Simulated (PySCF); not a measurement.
Constitutional and geometric isomers with formula C3H8S. All species are isolated molecules in the gas phase. One relaxed conformer stands for each flexible species; it need not be the lowest. Strings in code marks are SMILES.

The HOMO–LUMO gap from two functionals at the same geometries (r2SCAN-D4/def2-TZVP), both in PySCF: PBE-D3(BJ)/def2-TZVP and r2SCAN-D4/def2-TZVP. 

| species | PBE-D3(BJ)/def2-TZVP (eV) |
|---|---|
| `CC(C)S` (C–C–S–H torsion 63°) | 5.04 |
| `CCCS` (C–C–C–S torsion -177°, C–C–S–H torsion -62°) | 5.06 |
| `CCSC` (C–C–S–C torsion 67°) | 5.09 |

Task: What does r2SCAN-D4/def2-TZVP give for each?

Result: 
- `CC(C)S` (C–C–S–H torsion 63°): 5.65
- `CCCS` (C–C–C–S torsion -177°, C–C–S–H torsion -62°): 5.71
- `CCSC` (C–C–S–C torsion 67°): 5.70
Over these rows, drawn at random from the members with no instability flagged (it was tested for open shells, ions and some series alone), PBE minus r2SCAN-D4: mean -0.62 eV, from -0.65 eV to -0.60 eV.
